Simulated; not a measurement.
An input meant for MoCpCl2(py) (C10H10Cl2MoN) (charge 0, quartet; with a point charge).

```yaml
crystal:
  periodic: [false, false, false]
  atoms:
    - {symbol: Mo, position_ang: [0.643686, 1.227902, 0.244466]}
    - {symbol: C, position_ang: [-0.144330, 0.255101, 2.214535]}
    - {symbol: C, position_ang: [-0.426638, 1.649176, 2.282657]}
    - {symbol: C, position_ang: [0.824108, 2.348092, 2.288187]}
    - {symbol: C, position_ang: [1.867310, 1.379978, 2.231748]}
    - {symbol: C, position_ang: [1.277208, 0.080684, 2.191842]}
    - {symbol: H, position_ang: [-0.886012, -0.545356, 2.183330]}
    - {symbol: H, position_ang: [-1.415438, 2.108180, 2.299675]}
    - {symbol: H, position_ang: [0.951723, 3.430966, 2.305256]}
    - {symbol: H, position_ang: [2.935164, 1.595082, 2.182618]}
    - {symbol: H, position_ang: [1.814141, -0.867978, 2.152427]}
    - {symbol: Cl, position_ang: [2.609739, 1.202279, -1.100464]}
    - {symbol: Cl, position_ang: [-0.579484, 2.872062, -0.972309]}
    - {symbol: N, position_ang: [-0.212315, -0.319266, -1.040617]}
    - {symbol: C, position_ang: [-1.513791, -0.280588, -1.401493]}
    - {symbol: C, position_ang: [-2.117088, -1.319341, -2.104827]}
    - {symbol: C, position_ang: [-1.355279, -2.437196, -2.455807]}
    - {symbol: C, position_ang: [-0.004722, -2.464781, -2.098513]}
    - {symbol: C, position_ang: [0.532536, -1.388401, -1.398141]}
    - {symbol: H, position_ang: [-2.053488, 0.631449, -1.129183]}
    - {symbol: H, position_ang: [-3.172310, -1.240824, -2.377558]}
    - {symbol: H, position_ang: [-1.803914, -3.268154, -3.007549]}
    - {symbol: H, position_ang: [0.638295, -3.307168, -2.365481]}
    - {symbol: H, position_ang: [1.590891, -1.341899, -1.124819]}
basis:
  gaussian: {orbitals: def2-SVP, point_charges: [{charge: 2.00, position_ang: [5.502, -0.195, 0.749]}]}
total_charge: -2
magnetization: {spin_polarized: true, initial_magnetization: 1}
hamiltonian: {xc: {name: B3LYP}}
scf: {omitted_lower_state_checks: [starts]}
```

```sh
$ dft run in.yaml --threads 2 --pin off --events-out ev --progress --plain --max-ram 32768MiB --backend cuda --devices 0, --max-vram 18GiB
```

Output, abridged:

```
Functional definition: B3LYP
2757 factors; integrals over basis functions are off by at most 1.5e-3 eV
mean field evaluation 1: about -38892.9870 eV, gradient 6.7e1 eV
mean field evaluation 2: about -38421.7646 eV, gradient 2.5e2 eV
mean field evaluation 4: about -38836.3470 eV, gradient 9.9e1 eV
mean field evaluation 8: about -38920.6103 eV, gradient 4.2e0 eV
mean field evaluation 16: about -38921.4286 eV, gradient 9.1e-1 eV
mean field evaluation 32: about -38921.8761 eV, gradient 2.7e-5 eV
mean field -38921.87613482 eV, -1430.3525657596 hartree, gradient 7.9e-6 eV, S^2 1.950318; 0 other end points of the search recorded, 0 dependent functions left out
reference -38921.87653240 eV, -1430.3525803701 hartree; 64, 63 occupied and 207, 208 virtual orbitals, 2757 factors
Total energy: -38921.87653240 eV, -1430.3525803701 hartree
Checks for a lower state left out: starts
```

(1) What is wrong with this run?

Answers

(1) The charge is far from what the species holds (-2 typed, 0 meant). The run converged. The result belongs to that input, not to the species as meant. The highest occupied level of an anion often lies above zero with these methods, and sets without diffuse functions describe the outer electron poorly. The charge -2 doublet is spin-contaminated (final ⟨S²⟩ up to 1.95, 0.75 for a pure state).

The run behind this (24 atoms in its input) took 18 s (wall time) on one NVIDIA H100 GPU, with 2 threads of AMD EPYC 7R13. The host and GPU were shared, so the time is rough. The program was a development build.
